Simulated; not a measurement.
Results of a calculation; reference values are marked as such.
Species: Fm4+. Configuration: [Rn] 5f10. Code: a radial shooting solver on a logarithmic mesh with Libxc functionals. Model: non-relativistic Kohn-Sham, r2SCAN, spin-polarised, spherical densities, point nucleus; open shells are filled with parallel spins first (spin-orbit coupling, left out, can overturn this in heavy ions); meta-GGA in the generalised Kohn-Sham scheme; relativity is left out, which matters for an element this heavy.

Normalised radial functions P(r) = r R(r), r in bohr:

```
   r/bohr * 6s down, o 6p down (the largest magnitude, 1.01, reaches the edge; | marks zero, & curves that meet)
0.0007797                             o*
0.0009004                             o*
  0.00104                             o*
 0.001211                             o*
 0.001398                             o*
 0.001615                             o*
  0.00188                             o *
 0.002171                             o *
 0.002507                             o *
 0.002895                             o *
 0.003371                             o *
 0.003893                             o  *
 0.004496                             o  *
 0.005234                             |o *
 0.006044                             |o *
 0.006981                             |o *
 0.008062                             |o *
 0.009385                             | o*
  0.01084                             | o*
  0.01252                             | &
  0.01457                             | *o
  0.01683                             |* o
  0.01944                             *   o
  0.02245                            *|   o
  0.02613                          *  |    o
  0.03018                         *   |    o
  0.03485                        *    |    o
  0.04057                        *    |   o
  0.04686                        *    |  o
  0.05412                         *   |o
   0.0625                           *o|
  0.07276                          o  |*
  0.08403                        o    |   *
  0.09704                       o     |     *
    0.113                       o     |      *
   0.1305                        o    |      *
   0.1507                           o |   *
    0.174                            *| o
   0.2026                       *     |     o
    0.234                    *        |        o
   0.2702                   *         |        o
   0.3145                      *      |     o
   0.3633                             &
   0.4195                       o     |      *
   0.4845                  o          |            *
    0.564                o            |             *
   0.6514                  o          |         *
   0.7523                         o   | *
   0.8758                    *        |    o
    1.011          *                  |             o
    1.168    *                        |                    o
    1.349  *                          |                        o
     1.57    *                        |                        o
    1.814         *                   |                     o
    2.095               *             |                o
    2.438                    *        |          o
    2.816                        *    |      o
    3.252                           * |   o
    3.756                            *| o
    4.373                             *o
     5.05                             &
```

6s down: eigenvalue -81.619 eV, 5 radial nodes at r = 0.0191, 0.0704, 0.171, 0.365, 0.773 bohr, <r> = 1.46 bohr, 90 % of the charge inside 2.07 bohr. 6p down: eigenvalue -63.517 eV, 4 radial nodes at r = 0.0599, 0.164, 0.366, 0.806 bohr, <r> = 1.60 bohr, 90 % of the charge inside 2.28 bohr.

Cost: the calculation behind this took 0.31 s (wall time) on one thread (processor not recorded).
